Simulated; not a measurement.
Q: Name a neutral molecule of B, C, Cl and H with size of the dipole moment (PBE/def2-TZVPP) between 1.95 and 2.25 D and HOMO energy (B3LYP/def2-TZVPP) between -8.50 and -8.20 eV (PBE0-D4/def2-TZVP geometry).

A: `BC(C)(C)Cl` (2.22 D, -8.30 eV); `BC(C)Cl` (1.98 D, -8.49 eV); `BC(Cl)CC` (2.05 D, -8.44 eV). Other molecules can fit too; these were computed, each in one conformer that needn't be the lowest.

B3LYP here is the variant with VWN-RPA as its local correlation; programs differ in this.

Wall time of a run on species here: PBE0-D4/def2-TZVP vibrational analysis, 4.3 min. It ran on 2 threads of Arm Neoverse N1. Shared host; development build.
